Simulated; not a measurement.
Reactions of CH₈AlGaSi, SMILES `[CH3][AlH][SiH2][GaH2]`.

Computed with an electronic-structure code on PBE0-D4/def2-TZVP structures; ΔE is electronic, products minus reactants. CCSD(T)/CBS adds triple-zeta CCSD(T) − MP2 to the extrapolated MP2 energy (def2 sets, frozen cores). This one scheme is used for every species. Functionals use def2-TZVPP. For Ga, Ge outer-core shells are correlated without core-valence functions, which leaves a few kJ/mol of doubt a bond. Scalar relativity is left out up to krypton. Each species was taken in one conformer, which may not be the lowest. Close contacts that the SMILES don't draw, and that count in the energies: S···Al 2.56 Å in `[CH3][AlH][O]CS`; Ga···N 2.14 Å in `N=C[SiH2][GaH2]`.

| reaction | CCSD/CBS(def2) (eV) | PBE-D4 (eV) |
| --- | --- | --- |
| `[CH3][AlH][SiH2][GaH2]` + GeH₄ → `[CH3][AlH][GeH3]` + `[SiH3][GaH2]` | -0.10 | 0.01 |
| `[CH3][AlH][SiH2][GaH2]` + H₂S → `[CH3][AlH][SiH2]S` + `[GaH3]` | -0.19 | -0.09 |
| `[CH3][AlH][SiH2][GaH2]` + `OCS` → `[CH3][AlH][O]CS` + `[SiH3][GaH2]` | -1.49 | -1.40 |
| `[CH3][AlH][SiH2][GaH2]` + HCl → `[CH3][AlH][Cl]` + `[SiH3][GaH2]` | -1.61 | -1.38 |
| `[CH3][AlH][SiH2][GaH2]` + `C=N` → `N=C[SiH2][GaH2]` + `[CH3][AlH2]` | -0.23 | -0.09 |
| `[CH3][AlH][SiH2][GaH2]` + CH₃SH → `[CH3][AlH][S]C` + `[SiH3][GaH2]` | -0.98 | -0.84 |

Problem. Give the CCSD(T)/CBS values in the same order. (An estimate is asked.)

Solution. The program gave: -0.07, -0.18, -1.50, -1.57, -0.25, -0.98 eV.

Largest T1 diagnostic: 0.015, for `N=C[SiH2][GaH2]`.

Wall times of runs on species here (2 to 12 atoms): PBE0-D4/def2-TZVPP single point (16 runs), 0.2 to 7.5 s each; PBE-D4/def2-TZVPP single point (16 runs), 0.2 to 6 s each; CCSD(T)/def2-TZVPP single point (16 runs), 0.25 s to 5.4 min each; PBE0-D4/def2-TZVP vibrational analysis (15 runs), 1.5 s to 4.1 min each. They ran on 2 to 4 threads of various AMD EPYC, Arm Neoverse and Intel Xeon processors (where recorded). Some hosts were shared, so the times are rough. The program was a development build.
